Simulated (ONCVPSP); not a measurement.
## Configuration tests for Pa (ONCV)

```json
{
  "Element": "Pa",
  "Generator": "ONCVPSP 4.0.1",
  "Type": "optimised norm-conserving Vanderbilt (ONCV)",
  "Functional": "PBE",
  "Relativity": "scalar-relativistic",
  "Frozen core": "[Xe] 4f14",
  "Valence charge": "23",
  "Reference configuration": "5d10 5f2 6s2 6p6 6d2 7s1",
  "Partial waves": "6s+7s: rc 2.75 bohr, ncon 3, nbas 6, qcut 3.5 1/bohr, 2 projectors; 6p: rc 2.30 bohr, ncon 3, nbas 6, qcut 6.6 1/bohr, 2 projectors, debl 2 Ha; 5d+6d: rc 1.25 bohr, ncon 4, nbas 8, qcut 14.8 1/bohr, 3 projectors, debl 2.8 Ha; 5f: rc 1.95 bohr, ncon 5, nbas 9, qcut 10.3 1/bohr, 2 projectors, debl 1.3 Ha",
  "Local potential": "polynomial inside 0.95 bohr (lpopt 5, dvloc0 0 Ha)",
  "Core correction": "Teter function, fcfact 2.75, rcfact 1.05"
}
```

Energies are relative to the spin-unpolarised reference configuration 5d10 5f2 6s2 6p6 6d2 7s1; without spin polarisation the order of configurations can differ from experiment. Not all tests gave a result: 1 of 4 tests not solved or not reliable.

| valence configuration | charge | ΔE all-electron (eV) | error AE − PS (meV) |
| --- | --- | --- | --- |
| 5d10 5f2 6s2 6p6 6d1 7s2 | 0 | -1.860 | +0.5 |
| 5d10 5f2 6s2 6p6 6d1 7s1 | +1 | 4.729 | -0.1 |
| 5d10 5f2 6s2 6p6 6d2 7s0 | +1 | 6.130 | -4.1 |

Levels in the configuration 5d10 5f2 6s2 6p6 6d1 7s1:

```csv
level,all-electron (eV),pseudo (eV)
5d,-99.047,-99.048
5f,-8.259,-8.260
6s,-51.638,-51.607
6p,-28.358,-28.358
6d,-7.814,-7.812
7s,-9.123,-9.120
```

Note: ghosts flagged at negative energy: s at -346.7 eV, p at -223.6 eV; GHOST(+) flagged for s at 33.4 eV. A true bound ghost makes a file unfit for plane-wave use.

Run time: the ONCVPSP run behind this took 9 s on one thread (processor not recorded).
